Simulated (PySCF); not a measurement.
A homologous series of growing length: n-germane amino/cyano. Gas-phase values, no solvent. One relaxed conformer stands for each flexible species; it need not be the lowest. Strings in code marks are SMILES.

Level of theory: PySCF with PBE0-D4/def2-TZVP // PBE0-D3(BJ)/def2-SVP. Excitations are Tamm–Dancoff values on a coarser integration grid. The basis has no diffuse functions, so Rydberg states are missing or too high.

```
species                                             brightest of the four lowest singlets (TDA) (eV)  S1 oscillator strength  LUMO (eV)  HOMO (eV)  T1 excitation (TDA) (eV)
--------------------------------------------------  ------------------------------------------------  ----------------------  ---------  ---------  ------------------------
n = 1 (`N#[C][GeH2][NH2]`)                                                                         –                   0.021      -0.66      -8.05                      5.54
n = 2 (`[NH2][GeH2][GeH2][C]#N`)                                                                6.45                   0.005      -0.58      -7.74                      5.37
n = 3 (`N#[C][GeH2][GeH2][GeH2][NH2]`)                                                             –                   0.018      -0.81      -7.64                      5.21
n = 4 (`[C](#N)[GeH2][GeH2][GeH2][GeH2][NH2]`)                                                  6.26                   0.064      -1.01      -7.52                      5.06
n = 5 (`N#[C][GeH2][GeH2][GeH2][GeH2][GeH2][NH2]`)                                              5.93                   0.189      -1.16      -7.42                      4.86
```
